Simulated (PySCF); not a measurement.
**Basis-set dependence of population analyses: `C[SiH2]CB(F)F`**

Compound: C2H7BF2Si.
Geometry (PBE0-D3(BJ)/def2-SVP, Å), atoms numbered from 1 in this order:
```xyz
13
C2H7BF2Si angstrom
C     -1.7290    0.4896   -0.0549
Si    -0.5385   -0.9372   -0.3161
C      1.2058   -0.4421    0.2462
B      1.6893    0.7807   -0.5655
F      2.4022    0.6620   -1.6745
F      1.3588    2.0174   -0.2204
H     -2.7382    0.2345   -0.4121
H     -1.7999    0.7474    1.0132
H     -1.3900    1.3874   -0.5944
H     -0.9729   -2.1387    0.4617
H     -0.4900   -1.3117   -1.7641
H      1.1325   -0.1966    1.3176
H      1.8698   -1.3090    0.1110
```

PBE0 throughout (PySCF), one geometry, spherical d and f functions. Geometry: PBE0-D3(BJ)/def2-SVP, one conformer, isolated molecule. Atoms taken as equivalent share a column and are averaged. The first 7 of 8 kinds of atom are listed.

Mulliken charges (e):

| basis | functions | C1 | Si2 | C3 | B4 | F5/F6 | H7/H8/H9 | H10/H11 |
| --- | --- | --- | --- | --- | --- | --- | --- | --- |
| STO-3G | 41 | -0.400 | +0.620 | -0.422 | +0.350 | -0.131 | +0.074 | -0.126 |
| 6-31G | 72 | -0.828 | +0.712 | -0.908 | +0.786 | -0.303 | +0.202 | -0.104 |
| pcSseg-0 | 72 | -1.187 | +0.867 | -1.391 | +1.014 | -0.316 | +0.268 | -0.029 |
| 6-31G* | 102 | -0.772 | +0.505 | -0.797 | +0.696 | -0.265 | +0.204 | -0.069 |
| cc-pVDZ | 123 | -0.266 | +0.247 | -0.287 | +0.245 | -0.103 | +0.071 | -0.048 |
| def2-SVP | 123 | -0.358 | +0.392 | -0.398 | +0.266 | -0.111 | +0.083 | -0.063 |
| aug-cc-pVDZ | 205 | +0.439 | -0.068 | +0.400 | +1.188 | -0.438 | -0.246 | +0.280 |
| 6-311+G(2d,p) | 212 | -0.729 | +0.584 | -0.862 | +0.895 | -0.312 | +0.169 | -0.068 |
| def2-TZVP | 234 | -0.496 | +0.205 | -0.378 | +0.463 | -0.237 | +0.146 | -0.021 |
| cc-pVTZ | 282 | -0.387 | +0.217 | -0.321 | +0.388 | -0.193 | +0.110 | -0.032 |
| IGLO-III | 289 | -0.624 | +0.728 | -0.694 | +0.848 | -0.349 | +0.149 | -0.167 |
| pcSseg-2 | 321 | -0.292 | +0.582 | -0.345 | +0.654 | -0.334 | +0.057 | -0.130 |

IAO charges (e):

```tsv
basis	functions	C1	Si2	C3	B4	F5/F6	H7/H8/H9	H10/H11
STO-3G	41	-0.649	+0.770	-0.655	+0.439	-0.168	+0.132	-0.122
6-31G	72	-0.705	+0.656	-0.713	+0.684	-0.305	+0.166	-0.087
pcSseg-0	72	-0.710	+0.665	-0.723	+0.666	-0.293	+0.165	-0.085
6-31G*	102	-0.709	+0.771	-0.731	+0.728	-0.316	+0.158	-0.122
cc-pVDZ	123	-0.707	+0.770	-0.727	+0.713	-0.313	+0.157	-0.121
def2-SVP	123	-0.702	+0.787	-0.728	+0.712	-0.312	+0.154	-0.127
aug-cc-pVDZ	205	-0.720	+0.774	-0.736	+0.727	-0.322	+0.161	-0.120
6-311+G(2d,p)	212	-0.731	+0.804	-0.748	+0.733	-0.324	+0.162	-0.127
def2-TZVP	234	-0.735	+0.814	-0.752	+0.741	-0.327	+0.162	-0.130
cc-pVTZ	282	-0.732	+0.800	-0.750	+0.739	-0.325	+0.163	-0.127
IGLO-III	289	-0.735	+0.813	-0.752	+0.739	-0.326	+0.163	-0.130
pcSseg-2	321	-0.734	+0.812	-0.752	+0.741	-0.327	+0.163	-0.130
```

Hirshfeld charges (e):

| basis | functions | C1 | Si2 | C3 | B4 | F5/F6 | H7/H8/H9 | H10/H11 |
| --- | --- | --- | --- | --- | --- | --- | --- | --- |
| STO-3G | 41 | -0.127 | +0.376 | -0.172 | +0.190 | -0.075 | +0.012 | -0.089 |
| 6-31G | 72 | -0.193 | +0.324 | -0.220 | +0.281 | -0.139 | +0.046 | -0.078 |
| pcSseg-0 | 72 | -0.195 | +0.358 | -0.226 | +0.280 | -0.139 | +0.040 | -0.077 |
| 6-31G* | 102 | -0.193 | +0.314 | -0.219 | +0.281 | -0.133 | +0.047 | -0.082 |
| cc-pVDZ | 123 | -0.202 | +0.344 | -0.233 | +0.271 | -0.128 | +0.046 | -0.084 |
| def2-SVP | 123 | -0.205 | +0.352 | -0.237 | +0.283 | -0.134 | +0.046 | -0.084 |
| aug-cc-pVDZ | 205 | -0.218 | +0.352 | -0.246 | +0.300 | -0.142 | +0.048 | -0.079 |
| 6-311+G(2d,p) | 212 | -0.209 | +0.350 | -0.239 | +0.307 | -0.148 | +0.046 | -0.080 |
| def2-TZVP | 234 | -0.212 | +0.344 | -0.240 | +0.303 | -0.144 | +0.048 | -0.080 |
| cc-pVTZ | 282 | -0.212 | +0.344 | -0.240 | +0.300 | -0.141 | +0.048 | -0.081 |
| IGLO-III | 289 | -0.214 | +0.345 | -0.241 | +0.306 | -0.146 | +0.048 | -0.077 |
| pcSseg-2 | 321 | -0.219 | +0.351 | -0.245 | +0.309 | -0.145 | +0.048 | -0.080 |

Some averages cover members that differ in this geometry, most widely: H7/H8/H9, Mulliken in aug-cc-pVDZ -0.333 to -0.191; H10/H11, Mulliken in aug-cc-pVDZ +0.230 to +0.331; F5/F6, Mulliken in aug-cc-pVDZ -0.467 to -0.409 e.

Question: Which scheme is steadiest as the basis changes?

Answer: Largest range over the bases for any column: Hirshfeld 0.12 e, IAO 0.30 e, Mulliken 1.79 e. Hirshfeld charges move least and Mulliken charges most, counted in e. Without the minimal STO-3G basis the ranges are Hirshfeld 0.04, IAO 0.16, Mulliken 1.79 e.

Question: How much do the charges still move between the two largest bases, IGLO-III and pcSseg-2?

Answer: At most, over all atoms: Mulliken 0.349 e, IAO 0.002 e, Hirshfeld 0.006 e.

Question: What do the same runs give for the total energy, the frontier levels and the dipole moment?

Answer: 
```
        basis  energy (Eh)  HOMO (eV)  LUMO (eV)  μ (D)
       STO-3G    -586.7126      -5.88       4.28   0.55
        6-31G    -594.0290      -9.15       0.27   1.93
     pcSseg-0    -593.1340      -9.46       0.13   1.90
       6-31G*    -594.1274      -8.91       0.60   1.45
      cc-pVDZ    -594.1625      -9.01       0.32   1.56
     def2-SVP    -593.8382      -9.10       0.26   1.61
  aug-cc-pVDZ    -594.1833      -9.13      -0.29   1.68
6-311+G(2d,p)    -594.2650      -9.17      -0.22   1.72
    def2-TZVP    -594.2956      -9.13       0.08   1.67
      cc-pVTZ    -594.2848      -9.11       0.13   1.63
     IGLO-III    -594.3039      -9.15      -0.02   1.68
     pcSseg-2    -594.3017      -9.16      -0.03   1.71
```

The dipole is fixed by the density alone, so its range of 1.38 D shows that the density itself changes with the basis, not only its division among atoms.

Time and hardware: 12 timed runs behind this (inputs of 13 atoms) needed 3.5 to 54 s of wall time each (median 19 s), on one thread of Arm Neoverse V1. Among them: PBE0/STO-3G NMR shielding, 3.5 s; PBE0/6-31G NMR shielding, 6.8 s; PBE0/def2-SVP NMR shielding, 11 s; PBE0/aug-cc-pVDZ NMR shielding, 26 s; PBE0/cc-pVTZ NMR shielding, 40 s; PBE0/pcSseg-2 NMR shielding, 54 s. The times give a sense of scale, and aren't a controlled comparison. The hosts were shared with other jobs.
